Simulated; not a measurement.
Reaction (ligand exchange at a Zn–F bond): `[F][Zn][Br]` + NH₃ → `[NH2][Zn][Br]` + H–F

Isolated molecules relaxed with PBE0-D4/def2-TZVP; ΔE leaves out vibrations. CBS: MP2 limit from def2 TZ/QZ plus the TZ coupled-cluster correction, frozen cores. This one scheme is used for every species. DFT in def2-TZVPP. B3LYP here is the variant with VWN-RPA as its local correlation; programs differ in this. For Br outer-core shells are correlated without core-valence functions, which leaves a few kJ/mol of doubt a bond. Scalar relativity is left out up to krypton. Each species was taken in one conformer, which may not be the lowest.

(1) Is it downhill or uphill in electronic energy at CCSD(T)/CBS, and by how much? (Estimate.)

(2) What do these levels give: PBE-D4, BHLYP-D4, B3LYP, BHLYP, HF/CBS(def2), MP2/CBS(def2)? (Best estimate.)

Largest T1 diagnostic among the species: 0.014.

## Answers

(1) The calculation gave: Uphill: ΔE = +51.1 kJ/mol.

(2) The program gave: PBE-D4 47.6, BHLYP-D4 56.6, B3LYP 56.4, BHLYP 59.3, HF/CBS(def2) 76.9, MP2/CBS(def2) 44.9 kJ/mol.

The D4 term adds −3.2 kJ/mol with B3LYP and −1.7 kJ/mol with PBE0; it sums over pairs of atoms, weighted by their polarisabilities, and B3LYP, whose exchange is more repulsive, gets the larger term. At CCSD(T), def2-SVP lies +13.4 kJ/mol from the extrapolated value and def2-TZVPP −5.2 kJ/mol. In def2-TZVPP, CCSD(T) changes the Hartree–Fock value by −24.3 kJ/mol (the triples alone add −3.2 kJ/mol) and MP2 by −30.5 kJ/mol.

Wall-clock times of runs on species here (2 to 5 atoms): CCSD(T)/def2-SVP single point (2 runs), 0.15 to 0.51 s each on 2 threads; PBE0-D4/def2-TZVP vibrational analysis (4 runs), 1.2 to 88 s each on 2 to 4 threads. They ran on AMD EPYC 7R13 or Arm Neoverse V1 (where recorded). Some hosts were shared, so the times are rough. The program was a development build.
